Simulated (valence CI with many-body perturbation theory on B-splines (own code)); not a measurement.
# E1 line list for Cm XCII

Level of theory: valence CI with perturbative core correlation (CI+MBPT): three valence electrons over a frozen Dirac-Fock core [He], a basis of 11 s, 11 p, 10 d, 8 f, 5 g, 2 h functions for each j, with the one-electron correlation potential Σ1, the two-electron term Σ2, the three-electron term Σ3, Breit, model QED; selected CI, second order for the rest, scaled by the run's own slope (own B-spline code, finite nucleus).

No measured spectrum was set against this ion. As an estimate, large intervals hold to a few tenths of a per cent, small ones and those within an open d or f shell to about a per cent.

Lines 51 to 100 of 558 in falling wavelength, among levels below 255180 × 10³ cm⁻¹, chosen from the strongest by gf and those to the six lowest levels. Wavelengths and rates use the calculated energies. Electric multipoles are in the length gauge, E1 and E2 with the static RPA response of the core. Weak lines are less certain than strong ones. Lines between different terms over intervals too small for the method are left out, as are lines whose strength nearly cancels. The highest levels of a list are the least certain.

Levels are named by their leading jj configuration (3d3/2^4 stands for four electrons in 3d with j = 3/2), which in mixed levels can hold well under half, so a name can repeat and another be missing. Letters in brackets count levels of one name in rising energy.

```tsv
λ vac (Å)	Upper	Lower	A (s⁻¹)	S (a.u.) with core polarisation	S without
36.89	(2p1/2^2 5p3/2) J=3/2	(2p1/2^2 5s) J=1/2	1.84e+12	1.83e-01	1.83e-01
36.71	(2s 2p1/2 5p3/2) J=3/2 [a]	(2s 2p1/2 5s) J=1/2 [a]	1.84e+12	1.80e-01	1.80e-01
36.49	(2s^2 5p3/2) J=3/2	(2s^2 5s) J=1/2	1.80e+12	1.73e-01	1.73e-01
36.41	(2s 2p1/2 5p3/2) J=5/2	(2s 2p1/2 5s) J=3/2	1.65e+12	2.35e-01	2.35e-01
36.35	(2s 2p1/2 5p3/2) J=3/2 [b]	(2s 2p1/2 5s) J=3/2	8.28e+11	7.85e-02	7.85e-02
30.06	(2p1/2^2 3d5/2) J=5/2	(2p1/2^2 3p3/2) J=3/2	3.28e+11	2.64e-02	2.64e-02
29.65	(2p1/2 2p3/2 3d5/2) J=7/2 [b]	(2p1/2 2p3/2 3p3/2) J=5/2 [b]	2.63e+11	2.71e-02	2.71e-02
29.04	(2p1/2 2p3/2 3d5/2) J=7/2 [a]	(2p1/2 2p3/2 3p3/2) J=5/2 [a]	3.51e+11	3.40e-02	3.40e-02
29.02	(2s 2p1/2 3d5/2) J=7/2	(2s 2p1/2 3p3/2) J=5/2	3.43e+11	3.31e-02	3.31e-02
29.00	(2s 2p1/2 3d5/2) J=5/2 [a]	(2s 2p1/2 3p3/2) J=3/2 [a]	3.65e+11	2.64e-02	2.64e-02
28.98	(2s 2p3/2 3d5/2) J=9/2	(2s 2p3/2 3p3/2) J=7/2	3.71e+11	4.45e-02	4.45e-02
28.92	(2s 2p3/2 3d5/2) J=5/2 [b]	(2s 2p3/2 3p3/2) J=3/2 [b]	3.29e+11	2.36e-02	2.36e-02
28.92	(2s 2p3/2 3d5/2) J=7/2 [a]	(2s 2p3/2 3p3/2) J=5/2 [a]	2.87e+11	2.74e-02	2.74e-02
28.65	(2s 2p1/2 3d5/2) J=5/2 [b]	(2s 2p1/2 3p3/2) J=3/2 [b]	3.25e+11	2.26e-02	2.26e-02
28.63	(2s 2p3/2 3d5/2) J=7/2 [b]	(2s 2p3/2 3p3/2) J=5/2 [b]	3.99e+11	3.70e-02	3.70e-02
28.62	(2p1/2 2p3/2 3d5/2) J=9/2	(2p1/2 2p3/2 3p3/2) J=7/2	2.87e+11	3.32e-02	3.32e-02
28.51	(2s^2 3d5/2) J=5/2	(2s^2 3p3/2) J=3/2	4.09e+11	2.81e-02	2.81e-02
22.16	(2p1/2^2 2p3/2) J=3/2	(2s 2p1/2 2p3/2) J=5/2	1.39e+11	2.97e-03	2.98e-03
19.42	(2s 2p1/2 4d3/2) J=3/2 [b]	(2s 2p1/2 4p1/2) J=1/2 [b]	2.36e+12	3.42e-02	3.42e-02
19.32	(2s 2p1/2 4d3/2) J=1/2	(2s 2p1/2 4p1/2) J=1/2 [b]	3.71e+12	2.64e-02	2.64e-02
19.07	(2s^2 4d3/2) J=3/2	(2s^2 4p1/2) J=1/2	4.46e+12	6.11e-02	6.11e-02
19.07	(2p1/2^2 4d3/2) J=3/2	(2p1/2^2 4p1/2) J=1/2	4.40e+12	6.03e-02	6.03e-02
19.04	(2s 2p1/2 4d3/2) J=3/2 [a]	(2s 2p1/2 4p1/2) J=1/2 [a]	4.39e+12	5.99e-02	5.99e-02
19.02	(2s 2p1/2 4d3/2) J=5/2	(2s 2p1/2 4p1/2) J=3/2	4.45e+12	9.06e-02	9.06e-02
18.82	(2s 2p1/2 4d3/2) J=3/2 [b]	(2s 2p1/2 4p1/2) J=3/2	2.07e+12	2.72e-02	2.72e-02
18.69	(2s 2p1/2 4p3/2) J=3/2 [b]	(2s 2p1/2 4s) J=1/2 [b]	2.41e+12	3.11e-02	3.11e-02
18.68	(2s 2p1/2 4p3/2) J=1/2	(2s 2p1/2 4s) J=1/2 [b]	4.53e+12	2.92e-02	2.92e-02
18.65	(2p1/2 2p3/2 3d5/2) J=5/2 [a]	(2s 2p1/2 4s) J=3/2	1.60e+12	3.08e-02	3.08e-02
18.49	(2s 2p1/2 4p3/2) J=3/2 [a]	(2s 2p1/2 4s) J=1/2 [a]	5.38e+12	6.72e-02	6.72e-02
18.49	(2s^2 4p3/2) J=3/2	(2s^2 4s) J=1/2	5.23e+12	6.53e-02	6.53e-02
18.49	(2p1/2^2 4p3/2) J=3/2	(2p1/2^2 4s) J=1/2	5.52e+12	6.88e-02	6.88e-02
18.37	(2s 2p1/2 4p3/2) J=3/2 [b]	(2s 2p1/2 4s) J=3/2	2.11e+12	2.58e-02	2.58e-02
18.28	(2s 2p1/2 4p3/2) J=5/2	(2s 2p1/2 4s) J=3/2	3.66e+12	6.62e-02	6.62e-02
8.171	(2p1/2 2p3/2 3d3/2) J=5/2 [b]	(2p1/2 2p3/2 3p1/2) J=3/2 [b]	8.26e+12	1.33e-02	1.33e-02
8.150	(2s 2p1/2 3d3/2) J=3/2 [b]	(2s 2p1/2 3p1/2) J=1/2 [b]	7.72e+12	8.25e-03	8.25e-03
8.132	(2p1/2 2p3/2 3d3/2) J=3/2 [b]	(2p1/2 2p3/2 3p1/2) J=3/2 [b]	8.32e+12	8.83e-03	8.83e-03
8.123	(2s 2p1/2 3d3/2) J=1/2	(2s 2p1/2 3p1/2) J=1/2 [b]	1.08e+13	5.73e-03	5.73e-03
8.049	(2p1/2 2p3/2 3d3/2) J=1/2 [b]	(2p1/2 2p3/2 3p1/2) J=3/2 [b]	9.93e+12	5.11e-03	5.11e-03
7.958	(2s 2p3/2 3d3/2) J=5/2 [a]	(2s 2p3/2 3p1/2) J=3/2 [a]	6.65e+12	9.92e-03	9.92e-03
7.945	(2s 2p3/2 3d3/2) J=5/2 [a]	(2s 2p3/2 3p1/2) J=5/2	7.63e+12	1.13e-02	1.13e-02
7.931	(2s 2p3/2 3d3/2) J=3/2 [b]	(2s 2p3/2 3p1/2) J=3/2 [b]	5.97e+12	5.88e-03	5.88e-03
7.926	(2s 2p3/2 3d3/2) J=3/2 [b]	(2s 2p3/2 3p1/2) J=1/2	7.61e+12	7.48e-03	7.48e-03
7.922	(2p1/2 2p3/2 3d3/2) J=5/2 [a]	(2p1/2 2p3/2 3p1/2) J=5/2	3.23e+12	4.76e-03	4.76e-03
7.921	(2s 2p3/2 3d3/2) J=5/2 [b]	(2s 2p3/2 3p1/2) J=3/2 [b]	1.44e+13	2.12e-02	2.12e-02
7.909	(2s 2p3/2 3d3/2) J=3/2 [a]	(2s 2p3/2 3p1/2) J=3/2 [a]	1.16e+13	1.13e-02	1.13e-02
7.906	(2s^2 3d3/2) J=3/2	(2s^2 3p1/2) J=1/2	1.41e+13	1.37e-02	1.37e-02
7.896	(2p1/2^2 3d3/2) J=3/2	(2p1/2^2 3p1/2) J=1/2	1.46e+13	1.42e-02	1.42e-02
7.895	(2s 2p3/2 3d3/2) J=7/2	(2s 2p3/2 3p1/2) J=5/2	1.43e+13	2.79e-02	2.79e-02
7.878	(2p1/2 2p3/2 3p3/2) J=3/2 [a]	(2p1/2 2p3/2 3s) J=3/2 [b]	9.72e+12	9.38e-03	9.38e-03
7.873	(2p1/2 2p3/2 3d3/2) J=5/2 [a]	(2p1/2 2p3/2 3p1/2) J=3/2 [a]	1.13e+13	1.64e-02	1.64e-02
```

Time and hardware: the run behind this needed 73 s of wall time on one thread of Arm Neoverse V2. The host was shared with other jobs.
